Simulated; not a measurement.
Species: Fr61+. Configuration: [Ar] 3d8 (the NIST ground configuration). All-electron calculation, Dirac Kohn-Sham, LB94 model potential, spin-unpolarised, spherical densities, finite nucleus; open shells fill j = l - 1/2 first; Fermi nuclear charge, rms radius 5.6951 fm. Program: a radial shooting solver on a logarithmic mesh with Libxc functionals.

Normalised radial functions P(r) = r R(r) (large component), r in bohr:

```
   r/bohr * 3p1/2 (the largest magnitude, 2.83, reaches the edge; | marks zero)
0.0009274                             |*
  0.00117                             |*
 0.001475                             |*
 0.001875                             |*
 0.002365                             | *
 0.002982                             | *
 0.003791                             |  *
 0.004781                             |   *
 0.006029                             |    *
 0.007665                             |     *
 0.009666                             |       *
  0.01219                             |         *
   0.0155                             |           *
  0.01954                             |              *
  0.02465                             |               *
  0.03133                             |               *
  0.03951                             |             *
  0.04983                             |       *
  0.06335                            *|
  0.07989                 *           |
   0.1007       *                     |
   0.1281  *                          |
   0.1615    *                        |
   0.2037           *                 |
    0.259                    *        |
   0.3266                          *  |
   0.4118                            *|
   0.5236                             *
   0.6603                             *
   0.8327                             *
```

3p1/2: eigenvalue -7965.4 eV, 1 radial node at r = 0.0617 bohr, <r> = 0.146 bohr, 90 % of the charge inside 0.220 bohr.

Cost: the run behind this took 0.14 s (wall time) on one thread (processor not recorded).
